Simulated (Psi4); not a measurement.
CH$_{2}$N, charge -1, singlet, geometry from GFN2-xTB (a state made from the parent by changing its charge) (a gas-phase anion, which may not be bound at this level); MP2/def2-SVP in Psi4.

The Psi4 input:
```
memory 2 GB

molecule mol {
-1 1
C    -0.451837    0.100928    0.017908
N     0.720655   -0.160975   -0.028562
H    -1.371375   -0.663514    0.092510
H    -0.962186    1.184769   -0.000023
}

set {
  basis def2-svp
  reference rhf
  freeze_core true
  mp2_type conv
  scf_type pk
  puream true
  d_convergence 1e-8
}

energy('mp2')
print_variables()
```

**Question.** Predict the main parts of the log of this Psi4 run.

**Answer.** 
```
   => Loading Basis Set <=

    Name: DEF2-SVP
    Role: ORBITAL
    Keyword: BASIS

         ---------------------------------------------------------
                                   SCF
               by Justin Turney, Rob Parrish, Andy Simmonett
                          and Daniel G. A. Smith
                              RHF Reference
         ---------------------------------------------------------

  ==> Geometry <==

    Molecular point group: c1
    Full point group: C1

    Geometry (in Angstrom), charge = -1, multiplicity = 1:

       Center              X                  Y                   Z               Mass
    ------------   -----------------  -----------------  -----------------  -----------------
         C           -0.534550263492     0.119404037646     0.021186132357    12.000000000000
         N            0.637941736508    -0.142498962354    -0.025283867643    14.003074004430
         H           -1.454088263492    -0.645037962354     0.095788132357     1.007825032230
         H           -1.044899263492     1.203245037646     0.003255132357     1.007825032230

  Running in c1 symmetry.

  Rotational constants: A =      9.31295  B =      1.30615  C =      1.14549 [cm^-1]
  Rotational constants: A = 279195.12260  B =  39157.27579  C =  34340.93938 [MHz]
  Nuclear repulsion =   27.503179217791420

  Charge       = -1
  Multiplicity = 1
  Electrons    = 16
  Nalpha       = 8
  Nbeta        = 8

  ==> Algorithm <==

  SCF Algorithm Type is PK.
  DIIS enabled.
  MOM disabled.
  Fractional occupation disabled.
  Guess Type is SAD.
  Energy threshold   = 1.00e-08
  Density threshold  = 1.00e-08
  Integral threshold = 1.00e-12

  ==> Primary Basis <==

  Basis Set: DEF2-SVP
    Blend: DEF2-SVP
    Number of shells: 18
    Number of basis functions: 38
    Number of Cartesian functions: 40
    Spherical Harmonics?: true
    Max angular momentum: 2

  ==> Integral Setup <==

  Using in-core PK algorithm.
   Calculation information:
      Number of atoms:                   4
      Number of AO shells:              18
      Number of primitives:             34
      Number of atomic orbitals:        40
      Number of basis functions:        38

      Integral cutoff                 1.00e-12
      Number of threads:                 1

  Performing in-core PK
  Using 549822 doubles for integral storage.
  We computed 14706 shell quartets total.
  Whereas there are 14706 unique shell quartets.

  ==> DiskJK: Disk-Based J/K Matrices <==

    J tasked:                  Yes
    K tasked:                  Yes
    wK tasked:                  No
    Schwarz Cutoff:          1E-12

  Minimum eigenvalue in the overlap matrix is 8.3943476942E-03.
  Reciprocal condition number of the overlap matrix is 1.9836228410E-03.
    Using symmetric orthogonalization.

  ==> Pre-Iterations <==

  SCF Guess: Superposition of Atomic Densities via on-the-fly atomic UHF (no occupation information).

   -------------------------
    Irrep   Nso     Nmo
   -------------------------
     A         38      38
   -------------------------
    Total      38      38
   -------------------------

  ==> Iterations <==

                        Total Energy        Delta E     RMS |[F,P]|

   @RHF iter SAD:   -92.47016946345447   -9.24702e+01   0.00000e+00
   @RHF iter   1:   -93.14141722641737   -6.71248e-01   1.37587e-02 DIIS/ADIIS
   @RHF iter   2:   -93.22508515193707   -8.36679e-02   1.01980e-02 DIIS/ADIIS
   @RHF iter   3:   -93.29373947149760   -6.86543e-02   1.19391e-03 DIIS/ADIIS
   @RHF iter   4:   -93.29538416872589   -1.64470e-03   5.38554e-04 DIIS/ADIIS
   @RHF iter   5:   -93.29579728131594   -4.13113e-04   1.68458e-04 DIIS/ADIIS
   @RHF iter   6:   -93.29588826907937   -9.09878e-05   5.41558e-05 DIIS
   @RHF iter   7:   -93.29589743530214   -9.16622e-06   1.16706e-05 DIIS
   @RHF iter   8:   -93.29589789956661   -4.64264e-07   2.01027e-06 DIIS
   @RHF iter   9:   -93.29589790870813   -9.14152e-09   3.91133e-07 DIIS
[...]
  @RHF Final Energy:   -93.29589790892888
    Total Energy =                        -93.2958979089288789
  DIE_IF_NOT_CONVERGED          => (empty)
[...]
  PARENT_SYMMETRY               => (empty)
  PCG_BETA_TYPE                 => (empty)
  PCG_CONVERGENCE               => (empty)
  PCG_MAXITER                   => (empty)
  PCM                           => (empty)
  PE                            => (empty)
  PRINT                         => (empty)
  PRINT_NOONS                   => (empty)
  PROPERTIES                    => (empty)
  PROPERTIES_ORIGIN             => (empty)
  PUREAM                        => TRUE            !
  QC_MODULE                     => (empty)
  RAS1                          => (empty)
  RAS2                          => (empty)
  RAS3                          => (empty)
  RAS4                          => (empty)
  RELATIVISTIC                  => (empty)
  RELAXED                       => (empty)
  REMP_A                        => (empty)
  RESTRICTED_DOCC               => (empty)
  RESTRICTED_UOCC               => (empty)
  RMS_MOGRAD_CONVERGENCE        => (empty)
  R_CONVERGENCE                 => (empty)
  SCF_TYPE                      => PK              !
  SCREENING                     => (empty)
  SCS_TYPE                      => (empty)
  SOCC                          => (empty)
  SOS_TYPE                      => (empty)
  SPIN_SCALE_TYPE               => NONE            !
  SS_SCALE                      => (empty)
  SYMMETRIZE                    => (empty)
  TPDM_ABCD_TYPE                => (empty)
  WFN                           => (empty)
  WFN_TYPE                      => OMP2            !
  WRITER_FILE_LABEL             => (empty)
  ZORA_BASIS_TOLERANCE          => (empty)
  ZORA_NR_DEBUG                 => (empty)
  ZORA_PRUNING_SCHEME           => (empty)
  ZORA_RADIAL_POINTS            => (empty)
  ZORA_SPHERICAL_POINTS         => (empty)

 ==============================================================================
 ==============================================================================
 ==============================================================================

                             MP2
                    Program Written by Ugur Bozkaya,
              Additional Contributions by J. P. Misiewicz

 ==============================================================================
 ==============================================================================
 ==============================================================================

	MO spaces per irreps...

	IRREP   FC    OCC   VIR  FV
	==============================
	   A     2     6    30    0
	==============================

	Cost of iabc is      0 MB
	Cost of abcd is      0 MB
	Switching to the incore algorithm for iabc..
	Switching to the incore algorithm for abcd..

	Computing MP2 energy using SCF MOs (Canonical MP2)...
	==============================================================================
	Nuclear Repulsion Energy (a.u.)    :    27.50317921779142
	SCF Energy (a.u.)                  :   -93.29589790892888
	REF Energy (a.u.)                  :   -93.29589790892888
	Alpha-Alpha Contribution (a.u.)    :    -0.03719898000889
	Alpha-Beta Contribution (a.u.)     :    -0.22755070344457
	Beta-Beta Contribution (a.u.)      :    -0.03719898000889
	Scaled_SS Correlation Energy (a.u.):    -0.02479932000593
	Scaled_OS Correlation Energy (a.u.):    -0.27306084413349
	SCS-MP2 Total Energy (a.u.)        :   -93.59375807306830
	SOS-MP2 Total Energy (a.u.)        :   -93.59171382340682
	SCSN-MP2 Total Energy (a.u.)       :   -93.42683831856019
	SCS-MP2-VDW Total Energy (a.u.)    :   -93.62436178934684
	SOS-PI-MP2 Total Energy (a.u.)     :   -93.61446889375128
	MP2 Correlation Energy (a.u.)      :    -0.30194866346236
	MP2 Total Energy (a.u.)            :   -93.59784657239125
	==============================================================================

  Variable Map:
  ----------------------------------------------------------------------------
[...]
  Array Variable Map:
  ----------------------------------------------------------------------------
[...]
[...]
```
